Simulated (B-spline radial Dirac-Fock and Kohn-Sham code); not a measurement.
## Kohn-Sham estimates against Dirac-Fock for the levels of Ac⁷⁶⁺

System: Ac⁷⁶⁺, [Ne] 3s2 3p1.

The density-functional columns are spherical, spin-unpolarised Dirac-Kohn-Sham results without Breit or QED terms: −ε is minus the orbital energy of the initial state and ΔSCF the difference of two total energies. The reference in the last column comes from relaxed Dirac-Fock hole states (ΔSCF) with Breit and QED corrections and a finite nucleus. All numbers are from a radial atomic solver, in eV; a selection of levels is shown. For the 1s level of heavy atoms much of the gap between ΔSCF and the reference is the Breit and QED part, -644.5 eV here; for other levels the error of the functional can be larger.

```csv
level,LDA −ε,LDA ΔSCF,Dirac-Fock
1s,113972.5,114771.4,114126.4
2s,26601.2,26798.7,26811.5
2p1/2,26001.8,26246.5,26127.9
2p3/2,22666.7,22870.5,22824.9
3s,10828.9,10908.5,10874.6
3p,10004.2,10084.5,10068.1
```

Values without a named source are computed, but for edge energies of neutral atoms, which are taken from tables.
